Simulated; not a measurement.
Correlation energies of C₂H₄ClSn (`C=[CH][SnH][Cl]`) radical by basis set

```xyz
8

C    -0.2774   -0.6462    1.1863
C     0.6471    0.0431    0.5289
Sn    0.1788    1.1817   -1.2114
Cl   -2.0123    0.5127   -1.7456
H    -0.0299   -1.2214    2.0757
H    -1.3133   -0.6799    0.8614
H     1.6732    0.0704    0.8884
H     1.1338    0.7396   -2.5836
```

Total charge 0; spin multiplicity 2. Correlated methods include outer-core shells of Sn, which these sets cover unevenly. Sn: def2 effective core potential. The structure was optimised at the PBE0-D4/def2-TZVP level. It is one conformer, not always the lowest. Frozen core, unrestricted reference.

```csv
basis,HF (Eh),MP2 corr.,CCSD corr.,(T),CCSD(T) total
def2-SVP,?,?,-0.53568,-0.01753,?
def2-TZVPP,?,?,-0.84887,-0.03428,?
def2-QZVPP,-750.97104,-1.06515,–,–,–
```

Problem. Fill in the withheld values. (Best estimate.)

Solution. The program gave: def2-SVP HF (Eh): -750.69660; def2-SVP MP2 corr.: -0.48584; def2-SVP CCSD(T) total: -751.24981; def2-TZVPP HF (Eh): -750.95279; def2-TZVPP MP2 corr.: -0.81334; def2-TZVPP CCSD(T) total: -751.83594.

Wall-clock times of runs on this molecule (8 atoms): PBE0-D4/def2-SVP single point, 1.4 s; PBE0-D4/def2-QZVPP single point, 10 s; PBE0-D4/def2-TZVP relaxation, 30 s; CCSD(T)/def2-TZVPP single point, 5.4 min. They ran on 4 threads of Arm Neoverse V2. The hosts were shared, and the program was a development build.
